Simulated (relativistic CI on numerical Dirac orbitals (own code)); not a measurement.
## Electric-dipole lines of O IV

Computed by Dirac-Coulomb-Breit CI, orbitals from a KLI potential per configuration, QED by a radiative potential, valence Slater integrals scaled by 0.85, P86 correlation energy added to each configuration (own radial code, finite nucleus).

Configuration list (outside the closed core 1s2): 2s2.2p, 2s.2p2, 2p3, 2s2.3s, 2s2.3p, 2s2.3d, 2p2.3s, 2p2.3p, 2s.2p.3s, 2p2.3d, 2s2.4s, 2s2.4p, 2s.2p.3p, 2s2.4d, 2s2.4f, 2s.2p.3d. Levels of other configurations are missing.

| λ computed (Å) | λ measured (Å) | Miss (%) | Lower | Upper | A (s⁻¹) | gf | Branching (%) |
| --- | --- | --- | --- | --- | --- | --- | --- |
| 187.36 |  |  | 2s.2p2 4P_5/2 [5] | 2p2.3p 4P°_5/2 [90] | 5.22e+09 | 1.65e-01 | 50.9 |
| 188.42 |  |  | 2s.2p2 4P_5/2 [5] | 2p2.3p 4D°_7/2 [85] | 4.74e+09 | 2.02e-01 | 62.1 |
| 190.54 | 195.86 | +2.8 | 2s2.2p 2P°_1/2 [1] | 2s2.4d 2D_3/2 [61] | 1.41e+10 | 3.08e-01 | 73.8 |
| 190.68 | 196.01 | +2.8 | 2s2.2p 2P°_3/2 [2] | 2s2.4d 2D_5/2 [62] | 1.69e+10 | 5.54e-01 | 88.6 |
| 207.06 |  |  | 2s2.2p 2P°_1/2 [1] | 2s.2p.3p 2D_3/2 [36] | 1.25e+10 | 3.20e-01 | 79.0 |
| 207.11 |  |  | 2s2.2p 2P°_3/2 [2] | 2s.2p.3p 2D_5/2 [37] | 1.50e+10 | 5.80e-01 | 95.4 |
| 213.33 | 214.15 | +0.4 † | 2s2.2p 2P°_3/2 [2] | 2s.2p.3p 2P_3/2 [29] | 8.47e+09 | 2.31e-01 | 77.3 |
| 213.42 | 213.66 | +0.1 † | 2s2.2p 2P°_3/2 [2] | 2s.2p.3p 4D_3/2 [27] | 4.08e+09 | 1.11e-01 | 76.5 |
| 223.38 |  |  | 2s.2p2 2D_5/2 [6] | 2s.2p.3d 2D°_5/2 [73] | 4.18e+09 | 1.87e-01 | 8.6 |
| 223.80 |  |  | 2s.2p2 2D_5/2 [6] | 2s.2p.3d 2F°_7/2 [70] | 2.32e+10 | 1.40e+00 | 83.3 |
| 223.80 |  |  | 2s.2p2 2D_3/2 [7] | 2s.2p.3d 2F°_5/2 [71] | 2.19e+10 | 9.85e-01 | 77.8 |
| 232.75 | 231.07 | -0.7 | 2s.2p2 4P_1/2 [3] | 2s.2p.3d 4P°_3/2 [51] | 1.05e+10 | 3.41e-01 | 36.3 |
| 232.79 | 231.10 | -0.7 | 2s.2p2 4P_3/2 [4] | 2s.2p.3d 4P°_1/2 [52] | 2.48e+10 | 4.03e-01 | 85.4 |
| 232.82 | 231.14 | -0.7 | 2s.2p2 4P_3/2 [4] | 2s.2p.3d 4P°_3/2 [51] | 4.72e+09 | 1.54e-01 | 16.3 |
| 232.92 | 231.24 | -0.7 | 2s.2p2 4P_5/2 [5] | 2s.2p.3d 4P°_3/2 [51] | 1.33e+10 | 4.32e-01 | 45.8 |
| 238.61 | 238.36 | -0.1 | 2s2.2p 2P°_1/2 [1] | 2s2.3d 2D_3/2 [19] | 2.94e+10 | 1.00e+00 | 83.1 |
| 238.81 | 238.57 | -0.1 | 2s2.2p 2P°_3/2 [2] | 2s2.3d 2D_5/2 [20] | 3.52e+10 | 1.80e+00 | 99.7 |
| 238.82 | 238.58 | -0.1 | 2s2.2p 2P°_3/2 [2] | 2s2.3d 2D_3/2 [19] | 5.87e+09 | 2.01e-01 | 16.6 |
| 273.50 | 271.99 | -0.6 | 2s.2p2 4P_3/2 [4] | 2s.2p.3s 4P°_5/2 [23] | 2.92e+09 | 1.96e-01 | 30.0 |
| 273.58 | 272.08 | -0.6 | 2s.2p2 4P_1/2 [3] | 2s.2p.3s 4P°_3/2 [22] | 4.04e+09 | 1.82e-01 | 41.7 |
| 273.63 | 272.13 | -0.5 | 2s.2p2 4P_5/2 [5] | 2s.2p.3s 4P°_5/2 [23] | 6.79e+09 | 4.58e-01 | 70.0 |
| 273.78 | 272.27 | -0.6 | 2s.2p2 4P_3/2 [4] | 2s.2p.3s 4P°_1/2 [21] | 8.08e+09 | 1.82e-01 | 83.3 |
| 273.81 | 272.31 | -0.5 | 2s.2p2 4P_5/2 [5] | 2s.2p.3s 4P°_3/2 [22] | 4.37e+09 | 1.96e-01 | 45.0 |
| 281.15 | 279.93 | -0.4 | 2s2.2p 2P°_3/2 [2] | 2s2.3s 2S_1/2 [16] | 6.76e+09 | 1.60e-01 | 66.7 |
| 281.48 | 285.71 | +1.5 † | 2s.2p2 2S_1/2 [8] | 2s.2p.3d 2P°_1/2 [58] | 1.99e+10 | 4.72e-01 | 77.0 |
| 281.57 | 285.83 | +1.5 † | 2s.2p2 2S_1/2 [8] | 2s.2p.3d 2P°_3/2 [57] | 1.98e+10 | 9.39e-01 | 78.5 |
| 307.98 | 306.62 | -0.4 | 2s.2p2 2D_5/2 [6] | 2s.2p.3s 2P°_3/2 [25] | 6.06e+09 | 3.45e-01 | 64.2 |
| 562.29 | 553.33 | -1.6 | 2s2.2p 2P°_1/2 [1] | 2s.2p2 2P_3/2 [10] | 1.23e+09 | 2.32e-01 | 16.6 |
| 563.04 | 554.08 | -1.6 | 2s2.2p 2P°_1/2 [1] | 2s.2p2 2P_1/2 [9] | 4.85e+09 | 4.61e-01 | 65.9 |
| 563.50 | 554.51 | -1.6 | 2s2.2p 2P°_3/2 [2] | 2s.2p2 2P_3/2 [10] | 6.15e+09 | 1.17e+00 | 83.4 |
| 564.25 | 555.26 | -1.6 | 2s2.2p 2P°_3/2 [2] | 2s.2p2 2P_1/2 [9] | 2.51e+09 | 2.40e-01 | 34.1 |
| 617.84 | 624.62 | +1.1 | 2s.2p2 4P_1/2 [3] | 2p3 4S°_3/2 [11] | 1.18e+09 | 2.71e-01 | 16.7 |
| 618.33 | 625.13 | +1.1 | 2s.2p2 4P_3/2 [4] | 2p3 4S°_3/2 [11] | 2.36e+09 | 5.41e-01 | 33.4 |
| 619.01 | 625.85 | +1.1 | 2s.2p2 4P_5/2 [5] | 2p3 4S°_3/2 [11] | 3.52e+09 | 8.10e-01 | 49.9 |
| 741.64 | 779.82 | +5.1 | 2s.2p2 2D_3/2 [7] | 2p3 2D°_3/2 [13] | 1.70e+09 | 5.61e-01 | 72.0 |
| 741.73 | 779.91 | +5.1 | 2s.2p2 2D_5/2 [6] | 2p3 2D°_5/2 [12] | 1.78e+09 | 8.80e-01 | 75.2 |
| 781.14 | 787.71 | +0.8 | 2s2.2p 2P°_1/2 [1] | 2s.2p2 2D_3/2 [7] | 7.01e+08 | 2.57e-01 | 83.9 |
| 783.56 | 790.20 | +0.8 | 2s2.2p 2P°_3/2 [2] | 2s.2p2 2D_5/2 [6] | 8.28e+08 | 4.57e-01 | 100.0 |
| 870.58 | 923.37 | +6.1 | 2s.2p2 2P_3/2 [10] | 2p3 2P°_3/2 [15] | 1.50e+09 | 6.81e-01 | 27.1 |
| 1176.8 | 1343.5 | +14.2 | 2s.2p2 2P_3/2 [10] | 2p3 2D°_5/2 [12] | 4.55e+08 | 5.67e-01 | 19.3 |
| 2878.2 | 2837.1 | -1.4 | 2s.2p.3s 4P°_5/2 [23] | 2s.2p.3p 4S_3/2 [32] | 8.13e+07 | 4.04e-01 | 44.6 |
| 3283.0 | 3382.2 | +3.0 | 2s.2p.3s 4P°_3/2 [22] | 2s.2p.3p 4D_5/2 [30] | 8.62e+07 | 8.35e-01 | 71.2 |
| 3287.0 | 3386.5 | +3.0 | 2s.2p.3s 4P°_5/2 [23] | 2s.2p.3p 4D_7/2 [31] | 1.21e+08 | 1.57e+00 | 99.7 |
| 3432.8 | 3363.5 | -2.0 | 2s.2p.3p 4S_3/2 [32] | 2s.2p.3d 4P°_3/2 [51] | 6.75e+07 | 4.77e-01 | 0.2 |
| 3719.4 | 3727.0 | +0.2 † | 2s.2p.3p 4D_3/2 [27] | 2s.2p.3d 4F°_5/2 [40] | 4.68e+07 | 5.83e-01 | 35.5 |

Wavelengths are those in vacuum, and terms are leading LS components. Brackets give the number of a level in order of energy, since labels repeat. Lines are ranked by strength, with weight on those to low levels. Left out are lines across small gaps between configurations; lines whose two gauges differ by over a factor of 2; and lines with a level that could not be paired with a measured one, unless their gap is large beside the errors found. The table gives the 45 that rank highest among the others. Strong lines can therefore be missing, and weak ones appear. Only the lowest 95 of 132 levels were kept, so lines to higher ones, which can be the strongest, are missing. Levels whose partners in the same complex of configurations lie outside the list can be far off, and so can their lines. Rates are taken at the computed energies, electric ones in the length gauge. Rates of lines that change the spin multiplicity live on the mixing of terms, and can be off by orders of magnitude.

Some lines that rank lower, and whose computed interval differs from the measured one by 3.5 % or more:

```tsv
λ computed (Å)	λ measured (Å)	Miss (%)	Lower	Upper	A (s⁻¹)
741.55	779.74	+5.1	2s.2p2 2D_5/2 [6]	2p3 2D°_3/2 [13]	2.01e+08
7048.1	3521.3	-50.0 †	2s2.4s 2S_1/2 [47]	2s.2p.3d 2P°_3/2 [57]	1.49e+07
```

The measured wavelength is the one that follows from the two measured levels. The miss is the computed interval less the measured one, in per cent of the measured one, so a positive miss means too short a wavelength. Of the 47 lines shown, 40 have both levels paired with measured ones; the size of their miss is 1.1 % in the median and 50.0 % at most. For the 34 without † the median is 1.1 % and the largest 14.2 %. Even a pair in which no doubt was found can be wrongly paired or wrongly tabulated, most likely where its miss stands apart from the others of its configuration. The computed wavelengths are no substitute for measured ones, and since a rate goes as the third or a higher power of the interval, an error in the interval enters the rate several times over. A blank means that a level of the line was not paired with a measured one, not that no measurement exists; such lines were not tested and can miss by more.

† marks a line with a level whose pairing or tabulated value may be wrong. The reasons (energies in cm⁻¹) are:
- 2s.2p.3d 2P°_3/2 [57]; 2s.2p.3d 2P°_1/2 [58]: in each case the name repeats in the configuration.
- Under 70 % of the computed level belongs to the term named: 2s.2p.3p 2P_3/2 [29] (65 %), 2s.2p.3p 4D_3/2 [27] (67 %).

Correlation outside the listed configurations is missing or only estimated. Rates and lifetimes follow the computed energies, as ν³ (E1, M1) or ν⁵ (E2), and can be off by large factors. Over the whole run, shown here or not, 44 excited levels up to 554464 cm⁻¹ could be paired with measured ones (the extract of the measured tables used here holds 53 up to that energy). Computed and measured energies differ by 2523 cm⁻¹ on average and 15634 at most. Of these pairs 6 are doubtful; for the other 38 the mean difference is 2726 cm⁻¹ and the largest 15634. A pair is called doubtful where the pairing or the tabulated value may be wrong. Levels without a partner can miss by more.

Measured levels: Moore, Selected Tables of Atomic Spectra, NSRDS-NBS 3, section 10. The table was read from a scan.

Problem. From the first table, what is the computed radiative lifetime of 2s.2p.3d 4P°_3/2?

Solution. The listed rates from this level add up to about 2.86e+10 s⁻¹, 99 % of its decay; with all channels τ = 3.45e-11 s.

LS names give the leading component of a level, which can be under half, so a name can repeat, a term be missing and a line seem to break the LS rules.

Run time: the calculation behind this needed 0.43 s (wall time) on one thread (processor not recorded).
